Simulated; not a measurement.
Reactions of C$_{8}$H$_{18}$ (`CCC(C)C(C)CC`).

Gas-phase electronic energies from the program, PBE0-D4/def2-TZVP geometries. CBS: MP2 limit from def2 TZ/QZ plus the TZ coupled-cluster correction, frozen cores. This one scheme is used for every species. DFT in def2-TZVPP. No spin–orbit coupling; open shells (•) take unrestricted orbitals. Elements past krypton have def2 core potentials. For In, Sb outer-core shells are correlated without core-valence functions, which leaves a few kJ/mol of doubt a bond. Each species was taken in one conformer, which may not be the lowest.

| reaction | ωB97M-V (eV) | ωB97X-V (eV) | PBE0-D4 (eV) | r2SCAN-D4 (eV) | CCSD(T)/CBS(def2) (eV) |
| --- | --- | --- | --- | --- | --- |
| `CC[C@@H](C)[C@H](C)CC` → `CCCCC(C)CC` | 0.00 | -0.01 | -0.01 | -0.01 | 0.00 |
| `CC[C@@H](C)[C@H](C)CC` + `O[SiH2][AlH2]` → `CO[SiH2][AlH2]` + `CCCC(C)CC` | 0.51 | 0.47 | 0.50 | 0.48 | 0.55 |
| `CC[C@@H](C)[C@H](C)CC` → `CCCC(C)CC` + `[CH2]` (triplet) | 4.53 | 4.60 | 4.45 | 4.24 | 4.51 |
| `CC[C@@H](C)[C@H](C)CC` + `C[N](C)[In]([OH])[O][SiH3]` → `C[O][In]([O][SiH3])[N](C)C` + `CCC(C)C(C)C` | 0.63 | 0.59 | 0.61 | 0.59 | 0.65 |
| `CC[C@@H](C)[C@H](C)CC` → 2 `C[CH]CC`• | 3.84 | 3.81 | 3.61 | 3.35 | 3.93 |
| `CC[C@@H](C)[C@H](C)CC` + `[NH2][SbH2]` → `CC[NH][SbH2]` + `CCC(C)CC` | 0.30 | 0.27 | 0.26 | 0.27 | 0.29 |
| `CC[C@@H](C)[C@H](C)CC` + H₂ → `CCCC` + `CCCC` | -0.62 | -0.65 | -0.68 | -0.66 | -0.59 |
| `CC[C@@H](C)[C@H](C)CC` + `CNN` → `CN(C)N` + `CCC(C)C(C)C` | 0.10 | 0.09 | 0.09 | 0.06 | 0.10 |
| `CC[C@@H](C)[C@H](C)CC` → `CCC(CC)C(C)C` | 0.03 | 0.03 | 0.03 | 0.03 | 0.02 |
| `CC[C@@H](C)[C@H](C)CC` + H₂S → `CCC(C)S` + `CCCC` | 0.03 | 0.02 | -0.02 | -0.03 | 0.04 |

Largest T1 diagnostic: 0.015, for `C[O][In]([O][SiH3])[N](C)C`.

Wall times of runs on species here (2 to 26 atoms): PBE0-D4/def2-TZVPP single point (20 runs), 0.05 to 12 s each on 2 to 6 threads, plus one NVIDIA H100 GPU for 8 of the runs; PBE0-D4/def2-TZVP vibrational analysis (10 runs), 0.15 s to 4.3 min each on 2 to 4 threads. They ran on various AMD EPYC, Arm Neoverse and Intel Xeon processors (where recorded). Some hosts and some GPUs were shared, and the program was a development build.
